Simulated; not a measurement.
lead atom (Pb), triplet (core potentials on Pb).

The input:
Input:
```yaml
crystal:
  periodic: [false, false, false]
  atoms:
    - {symbol: Pb, position_ang: [0.00000000, 0.00000000, 0.00000000]}
basis:
  gaussian:
    orbitals: def2-SVP
hamiltonian:
  xc: blyp
magnetization: {spin_polarized: true, initial_magnetization: 2}
```

Question: What does this run give for the <S^2>, total energy, number of basis functions?

Answer: 
```
Item                             Result
-------------------------  ------------
<S^2>                             2.001
total energy               -192.8069 Eh
number of basis functions            26
```
